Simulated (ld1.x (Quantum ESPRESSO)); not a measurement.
**lanthanum: RRKJ pseudisation with PBE, fully relativistic reference atom.**

The input file (ld1.x (Quantum ESPRESSO) 7.5):

```
&input
   title='La', zed=57., rel=2, dft='PBE', iswitch=3,
   config='[Xe] 4f0 5d1 6s1.5 6p0', rel_dist='average',
   nld=7, rlderiv=4.00, eminld=-3.0, emaxld=5.0, deld=0.02
 /
 &inputp
   pseudotype=2, tm=.false., lloc=2,
   nlcc=.false.,
   file_pseudopw='La.UPF', file_wfcaegen='ae.wfc', file_wfcncgen='nc.wfc', file_beta='beta', file_chi='chi'
 /
4
6S  1  0   1.50   0.00  3.55  3.55  0.0
6P  2  1   0.00   0.00  3.70  3.70  0.0
4F  4  3   0.00   0.00  2.00  2.00  0.0
5D  3  2   1.00   0.00  3.25  3.25  0.0
 &test
   configts(1)='4f0 5d1 6s1.5 6p0'
 /
```

Command:

```bash
ld1.x < La.in > La.out
```

The program printed (shortened: banner, matrices, multipoles, cross overlaps and the repeated all-electron block are left out):

```
[... start of the log left out ...]
     s(5D/5D) =  1.000000  <r> =   2.8984  <r2> =    9.9783  r(max) =   2.2132
     s(6S/6S) =  1.000000  <r> =   4.2251  <r2> =   20.0733  r(max) =   3.6949
     s(6P/6P) =  1.000000  <r> =   5.2745  <r2> =   31.4154  r(max) =   4.5697
     s(6P/6P) =  1.000000  <r> =   5.4911  <r2> =   34.0207  r(max) =   4.7443

     ------------------------ End of All-electron run ------------------------

     --------------------- Generating NC pseudopotential ---------------------

      Generating local pot.: lloc=2, j= 1.50, matching radius rcloc =   3.2500

      Generating local pot.: lloc=2, j= 2.50, matching radius rcloc =   3.2500

     Fully relativistic calculation: |psi|^2

     Wfc 6S LC norm =  0.99997183 SC norm =  0.00002681 missing  0.00000135

     Wfc 6P LC norm =  0.99998230 SC norm =  0.00001755 missing  0.00000015

     Wfc 6P LC norm =  0.99998354 SC norm =  0.00001423 missing  0.00000223

     Wfc 4F LC norm =  0.99969241 SC norm =  0.00030759 missing  0.00000000

     Wfc 4F LC norm =  0.99969696 SC norm =  0.00030298 missing  0.00000007
     Message from routine compute phi:
     negative determinant

      ld=   0.081316 f2ae  0.246980 faenor  0.321034
           0        1254        1253   100.17801287286858

 %%%%%%%%%%%%%%%%%%%%%%%%%%%%%%%%%%%%%%%%%%%%%%%%%%%%%%%%%%%%%%%%%%%%%%%%%%%%%%
     Error in routine compute_chi (1):
     n is too large
 %%%%%%%%%%%%%%%%%%%%%%%%%%%%%%%%%%%%%%%%%%%%%%%%%%%%%%%%%%%%%%%%%%%%%%%%%%%%%%

     stopping ...
```

The run stopped because the Bessel-function wave could not be built (negative determinant in compute_phi), and the routine for χ then failed on it.

The run took about 0.14 s on one core of a shared server CPU.
